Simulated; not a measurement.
Reactions of C2H6INSi (`NC=C[SiH2]I`).

Isolated molecules relaxed with PBE0-D4/def2-TZVP; ΔE leaves out vibrations. CCSD(T)/CBS is the MP2 limit (def2-TZVPP, def2-QZVPP) plus CCSD(T) − MP2 in def2-TZVPP, frozen cores. This one scheme is used for every species, atoms too. Double bonds are as drawn, so ΔE can hold a change between cis and trans. Functionals use def2-TZVPP. B3LYP here is the variant with VWN-RPA as its local correlation; programs differ in this. Open shells (•) are unrestricted, without spin–orbit coupling. Spin–orbit coupling would lower the free atoms: a little for C, Si; strongly for I. Elements past krypton have def2 core potentials. Bonds to I are less sure, by a few kJ/mol each and by 10 to 20 or more in all where they break to atoms, as the def2 sets lack core-valence functions. Each species was taken in one conformer, which may not be the lowest.

| reaction | HF/CBS(def2) (kJ/mol) | PBE-D4 (kJ/mol) | B3LYP-D4 (kJ/mol) | CCSD(T)/CBS(def2) (kJ/mol) |
| --- | --- | --- | --- | --- |
| `N/C=C\[SiH2]I` + CH₃OH → `CO/C=C/N` + `[SiH3]I` | 81 | 93 | 93 | 95 |
| `N/C=C\[SiH2]I` + H₂ → `N/C=C/[SiH3]` + HI | 47 | 81 | 74 | 78 |
| `N/C=C\[SiH2]I` + H₂ → `C=C[SiH2]I` + NH₃ | -70 | -24 | -35 | -49 |
| `N/C=C\[SiH2]I` → `N=C([SiH3])CI` | 165 | 164 | 161 | 154 |
| `N/C=C\[SiH2]I` + NH₃ → `N/C=C\N` + `[SiH3]I` | 67 | 82 | 83 | 82 |
| `N/C=C\[SiH2]I` + HCl → `N/C=C/[SiH2]Cl` + HI | -28 | -6 | -12 | -8 |
| `N/C=C\[SiH2]I` → 2 C• + 6 H• + I• + N• + Si• | 2817 | 4024 | 3940 | 3934 |

Largest T1 diagnostic: 0.012, for `N/C=C/[SiH3]`.

Wall-clock times of runs on species here (2 to 12 atoms): PBE-D4/def2-TZVPP single point (13 runs), 0.1 to 3.6 s each; CCSD(T)/def2-TZVPP single point (13 runs), 0.1 s to 7.1 min each. They ran on 2 to 4 threads of various AMD EPYC, Arm Neoverse and Intel Xeon processors (where recorded). Some hosts were shared, so the times are rough. The program was a development build.
